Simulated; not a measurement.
Reactions of FH4N2Sc (`[NH2][Sc]([NH2])[F]`).

Program: an electronic-structure code. Geometries: PBE0-D4/def2-TZVP. ΔE: electronic, gas phase. CBS: MP2 limit from def2 TZ/QZ plus the TZ coupled-cluster correction, frozen cores. This one scheme is used for every species. DFT in def2-TZVPP. B3LYP here is the variant with VWN-RPA as its local correlation; programs differ in this. For Br, Ga, Sc outer-core shells are correlated without core-valence functions, which leaves a few kJ/mol of doubt a bond. Scalar relativity is left out up to krypton. Each species was taken in one conformer, which may not be the lowest.

```
                                                                                   reaction  LDA (SPW92) (kcal/mol)  ωB97M-V (kcal/mol)  B3LYP-D4 (kcal/mol)  RPA@PBE/def2-TZVPP (kcal/mol)  CCSD(T)/CBS(def2) (kcal/mol)
    `[NH2][Sc]([NH2])[F]` + `CN(C)[CH2][AlH2]` → `C[N](C)[Sc]([NH2])[NH2]` + `F[CH2][AlH2]`                    44.0                43.3                 41.0                           40.4                          41.9
                            `[NH2][Sc]([NH2])[F]` + `CNC` → `C[N](C)[Sc]([NH2])[NH2]` + H–F                    31.3                34.1                 33.0                           30.5                          29.9
                                `[NH2][Sc]([NH2])[F]` + NH₃ → `[NH2][Sc]([NH2])[NH2]` + H–F                    32.8                33.6                 33.6                           31.5                          31.0
                                 `[NH2][Sc]([NH2])[F]` + HCl → `[NH2][Sc]([NH2])[Cl]` + H–F                     2.6                 1.6                  1.8                            1.4                          -0.6
                                 `[NH2][Sc]([NH2])[F]` + H₂O → `[NH2][Sc]([NH2])[OH]` + H–F                    14.3                14.7                 14.9                           13.4                          12.6
`[NH2][Sc]([NH2])[F]` + `[OH][Ga]([Br])[Br]` → `[NH2][Sc]([OH])[F]` + `[NH2][Ga]([Br])[Br]`                   -15.4               -15.1                -14.6                          -13.8                         -15.8
                                `[NH2][Sc]([NH2])[F]` + CH₄ → `[CH3][Sc]([NH2])[NH2]` + H–F                    62.4                62.9                 64.3                           61.3                          60.0
                                   `[NH2][Sc]([NH2])[F]` + H₂O → `[NH2][Sc]([OH])[F]` + NH₃                   -17.6               -18.0                -17.9                          -17.2                         -17.5
```

Largest T1 diagnostic: 0.016, for `[NH2][Sc]([OH])[F]`.

Wall times of runs on species here (2 to 16 atoms): PBE0-D4/def2-TZVPP single point (17 runs), 0.15 to 7.5 s each on 2 to 4 threads, plus one NVIDIA H100 GPU for one of the runs; B97M-V/def2-TZVPP single point (17 runs), 0.45 to 15 s each on 2 to 4 threads, plus one NVIDIA H100 GPU for one of the runs; PBE0-D4/def2-TZVP relaxation (17 runs), 0.65 to 45 s each on 2 to 4 threads, plus one NVIDIA H100 GPU for one of the runs; PBE0-D4/def2-TZVP vibrational analysis (17 runs), 0.8 s to 5.3 min each on 2 to 4 threads, plus one NVIDIA H100 GPU for one of the runs. They ran on various AMD EPYC, Arm Neoverse and Intel Xeon processors (where recorded). Some hosts and some GPUs were shared with other jobs. The program was a development build.
